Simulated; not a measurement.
A set of 12 reactions (substitution), with CCSD(T)/CBS values in kJ/mol:

```
                                                                          reaction     ΔE
                                               `CC(C)CN` + `CBS` → `CBSCN` + `CCC`    4.1
                              `CN[SiH]([SiH3])Cl` + HI → `CI` + `N[SiH]([SiH3])Cl`  -37.2
              `[CH3][Al]([OH])[CH2]F` + `N[SiH3]` → `FCN[SiH3]` + `[CH3][AlH][OH]`   10.6
                                             `NCF` + `[SiH3]S` → `NCS[SiH3]` + H–F    3.3
 `C[C@@H]1C[Si@@H]1F` + `[F][SnH]([SH])[Cl]` → `C[S][SnH]([F])[Cl]` + `F[SiH]1CC1`    8.2
`C=C(C)CCC` + `[OH][Ti]([F])([Cl])[SeH]` → `C[Se][Ti]([OH])([F])[Cl]` + `C=C(C)CC`    1.7
                                                     `C=CCI` + HCl → `C=CCCl` + HI   26.5
                               `CC1=C(F)NC1` + `BC(=C)S` → `BC(=C)SC` + `FC1=CCN1`   21.0
                  `CCOC#N` + `[CH3][In]([OH])[F]` → `C[O][In]([CH3])[F]` + `COC#N`   72.6
                                                `C=CCI` + H₂Te → `[TeH]CI` + `C=C`   15.2
                                   `C=CN[SiH2]C` + `O=CO` → `C=COC=O` + `C[SiH2]N`   40.0
             `C#CC(C)OC` + `F[C]1(S)[NH][AlH]1` → `CS[C]1(F)[NH][AlH]1` + `C#CCOC`   22.6
```

Isolated molecules relaxed with PBE0-D4/def2-TZVP; ΔE leaves out vibrations. CCSD(T)/CBS adds triple-zeta CCSD(T) − MP2 to the extrapolated MP2 energy (def2 sets, frozen cores). This one scheme is used for every species. DFT in def2-TZVPP. B3LYP here is the variant with VWN-RPA as its local correlation; programs differ in this. Elements past krypton have def2 core potentials. For I, In, Se, Sn, Te, Ti outer-core shells are correlated without core-valence functions, which leaves a few kJ/mol of doubt a bond. Scalar relativity is left out up to krypton. Each species was taken in one conformer, which may not be the lowest.

Task: Give the mean, mean absolute and largest difference (level minus CCSD(T)/CBS, kJ/mol) for: r2SCAN-D4, PBE0-D4, B3LYP-D4, ωB97X-V, B2PLYP, r2SCAN, HF/def2-TZVPP, MP2/def2-TZVPP, SCS-MP2/def2-TZVPP, CCSD/def2-TZVPP, CCSD(T)/def2-TZVPP, SCS-MP2/def2-QZVPP, MP2/CBS(def2), CCSD/CBS(def2). (Estimate.)

Result: The calculation gave: 
```
             level  mean  mean absolute  largest
         r2SCAN-D4   1.4            4.6     15.6
           PBE0-D4   1.2            4.8     10.5
          B3LYP-D4   0.2            5.2     14.6
           ωB97X-V   1.4            5.5     17.4
            B2PLYP   0.4            4.1     16.6
            r2SCAN   1.2            4.6     17.5
     HF/def2-TZVPP   2.6            9.2     33.9
    MP2/def2-TZVPP   0.9            2.5      4.8
SCS-MP2/def2-TZVPP   0.7            2.4      6.1
   CCSD/def2-TZVPP   2.8            4.9     11.3
CCSD(T)/def2-TZVPP   1.8            3.5      7.4
SCS-MP2/def2-QZVPP  -0.3            1.2     -2.6
     MP2/CBS(def2)  -1.0            3.7    -10.3
    CCSD/CBS(def2)   0.9            1.5      3.9
```

The largest T1 diagnostic in the set is 0.023, for `[OH][Ti]([F])([Cl])[SeH]` (customary mark 0.02).

CCSD(T)/CBS is a level of theory with its own doubt, and the functionals carry their triple-zeta basis error, so these figures describe this set and don't rank the functionals.

Wall-clock times of runs on species here (2 to 18 atoms): PBE0-D4/def2-TZVPP single point (46 runs), 0.15 to 7.5 s each on 2 to 4 threads, plus one NVIDIA H100 GPU for 3 of the runs; B3LYP-D4/def2-TZVPP single point (46 runs), 0.25 to 12 s each on 2 to 4 threads, plus one NVIDIA H100 GPU for 3 of the runs; wB97X-V/def2-TZVPP single point (46 runs), 0.4 to 17 s each on 2 to 4 threads, plus one NVIDIA H100 GPU for 3 of the runs; MP2/def2-QZVPP single point (37 runs), 4.5 to 43 s each on 2 to 4 threads, plus one NVIDIA H100 GPU for 4 of the runs; PBE0-D4/def2-TZVP relaxation (46 runs), 0.65 s to 2 min each on 2 to 4 threads, plus one NVIDIA H100 GPU for 5 of the runs; PBE0-D4/def2-TZVP vibrational analysis (36 runs), 1.2 s to 6.6 min each on 2 to 4 threads. They ran on various AMD EPYC, Arm Neoverse and Intel Xeon processors (where recorded). Some hosts and some GPUs were shared with other jobs. The program was a development build.
